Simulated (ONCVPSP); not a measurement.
## Scattering properties, ONCV potential for Es

Es, optimised norm-conserving Vanderbilt (ONCV), made with ONCVPSP 4.0.1 (PBE, scalar-relativistic). Core [Xe] 4f14 5d10, reference 5f11 6s2 6p6 7s2. Waves: 6s+7s: rc 2.50 bohr, ncon 3, nbas 8, qcut 4.7 1/bohr, 2 projectors; 6p: rc 2.55 bohr, ncon 4, nbas 7, qcut 4.9 1/bohr, 2 projectors, debl 4 Ha; d scattering state at 0.03 Ha: rc 2.35 bohr, ncon 5, nbas 9, qcut 3.5 1/bohr, 2 projectors, debl 3.2 Ha; 5f: rc 1.45 bohr, ncon 4, nbas 9, qcut 12.8 1/bohr, 2 projectors, debl 0.9 Ha. Local part: polynomial inside 1.35 bohr (lpopt 4, dvloc0 3 Ha). Core correction: Teter function, fcfact 5, rcfact 1.65.

In the d channel the program set the typed energies aside and used 0.050, 3.250 Ha.

The phase is arctan(r·R′/R) of the radial function R(r), unwrapped; energies in Ha, scanned from -4 to 5 Ha. A pole is an energy at which the radial function vanishes at the test radius. The pseudo phase is shifted by a multiple of π to meet the all-electron one at the reference energy, and phase errors are pseudo minus all-electron; the curves can meet again beyond the range given. Levels narrower than the energy grid can be missing from the lists of poles.

| channel | radius (bohr) | reference energy (Ha) | poles, all-electron | poles, pseudo | unbroken range about the reference energy with phases within 0.05 rad | phase error 1 Ha above the reference energy (rad) |
| --- | --- | --- | --- | --- | --- | --- |
| s | 2.53 | -0.15 | -2.08, 2.09 | -2.08, 1.89, 3.53 | below 2.2 | -0.005 |
| p | 2.59 | -0.90 | -0.70, 3.17 | -0.70, 3.17 | below 4.8 | -0.005 |
| d | 2.38 | 0.05 | 1.12 | 1.12 | the whole range | -0.000 |
| f | 1.47 | -0.17 | 0.80 | 0.80 | the whole range | -0.000 |

Phases in the p channel:

| E (Ha) | all-electron | pseudo |
| --- | --- | --- |
| -3.98 | 1.400 | 1.399 |
| -3.50 | 1.383 | 1.383 |
| -3.02 | 1.361 | 1.361 |
| -2.54 | 1.329 | 1.328 |
| -2.06 | 1.272 | 1.272 |
| -1.58 | 1.133 | 1.132 |
| -1.10 | -0.293 | -0.296 |
| -0.62 | -1.626 | -1.626 |
| -0.14 | -1.836 | -1.839 |
| 0.34 | -2.129 | -2.139 |
| 0.82 | -3.196 | -3.238 |
| 1.30 | -4.238 | -4.249 |
| 1.78 | -4.499 | -4.502 |
| 2.26 | -4.606 | -4.607 |
| 2.74 | -4.669 | -4.670 |
| 3.22 | -4.717 | -4.717 |
| 3.70 | -4.761 | -4.762 |
| 4.18 | -4.812 | -4.817 |
| 4.66 | -4.889 | -4.916 |

Time and hardware: the ONCVPSP run behind this took 8.2 s of wall time on one thread (processor not recorded).
